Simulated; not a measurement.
Reactions of CH5ClN2Si, SMILES `NC(Cl)=N[SiH3]`.

Gas-phase electronic energies from the program, PBE0-D4/def2-TZVP geometries. CCSD(T)/CBS adds triple-zeta CCSD(T) − MP2 to the extrapolated MP2 energy (def2 sets, frozen cores). This one scheme is used for every species, atoms too. For atomizations the MP2-based limit and the directly extrapolated one differ by several kJ/mol either way, and by 10 to 25 for some Ge, Se and Sn compounds, so smaller differences from it don't rank the levels. Double bonds are as drawn, so ΔE can hold a change between cis and trans. Open shells (•) are unrestricted, without spin–orbit coupling. Spin–orbit coupling would lower the free atoms: a little for C, Cl, Si. For Se outer-core shells are correlated without core-valence functions, so the limit isn't a true one: a few kJ/mol of doubt a bond, and 10 to 20 or more in all where bonds break to atoms. Scalar relativity is left out up to krypton. One conformer a species, not always the lowest.

Task: Order these by ΔE at CCSD(T)/CBS, lowest first. (An estimate is asked.)
A. `N/C(Cl)=N/[SiH3]` + `NC(Cl)=[Se]` → `[SiH3]NC(Cl)=[Se]` + `N=C(N)Cl`
B. `N/C(Cl)=N/[SiH3]` + `N[SiH2]S` → `[SiH3]N[SiH2]S` + `N=C(N)Cl`
C. `N/C(Cl)=N/[SiH3]` + `C=C[SiH](C)O` → `C=C[SiH](C)O[SiH3]` + `N=C(N)Cl`
D. `N/C(Cl)=N/[SiH3]` → `N=C(N)Cl` + `[SiH2]`
E. `N/C(Cl)=N/[SiH3]` + H₂O → `N/C(O)=N\[SiH3]` + HCl
F. `N/C(Cl)=N/[SiH3]` + H₂O → `O/C(Cl)=N/[SiH3]` + NH₃
G. `N/C(Cl)=N/[SiH3]` → C• + Cl• + 5 H• + 2 N• + Si•
H. `N/C(Cl)=N/[SiH3]` + H₂ → `[SiH3]/N=C/Cl` + NH₃

Result: C (-56.5 kJ/mol), E (-25.6 kJ/mol), H (-15.0 kJ/mol), B (-6.7 kJ/mol), A (+3.1 kJ/mol), F (+21.3 kJ/mol), D (+287.7 kJ/mol), G (+3467.9 kJ/mol).

Largest T1 diagnostic: 0.016, for `NC(Cl)=[Se]`.

Wall times of runs on species here (2 to 16 atoms): PBE0-D4/def2-TZVP relaxation (16 runs), 0.15 s to 1.8 min each on 2 to 4 threads, plus one NVIDIA H100 GPU for one of the runs; PBE0-D4/def2-TZVP vibrational analysis (14 runs), 0.15 s to 7.6 min each on 2 to 4 threads, plus one NVIDIA H100 GPU for one of the runs. They ran on various AMD EPYC, Arm Neoverse and Intel Xeon processors (where recorded). Some hosts and some GPUs were shared, and the program was a development build.
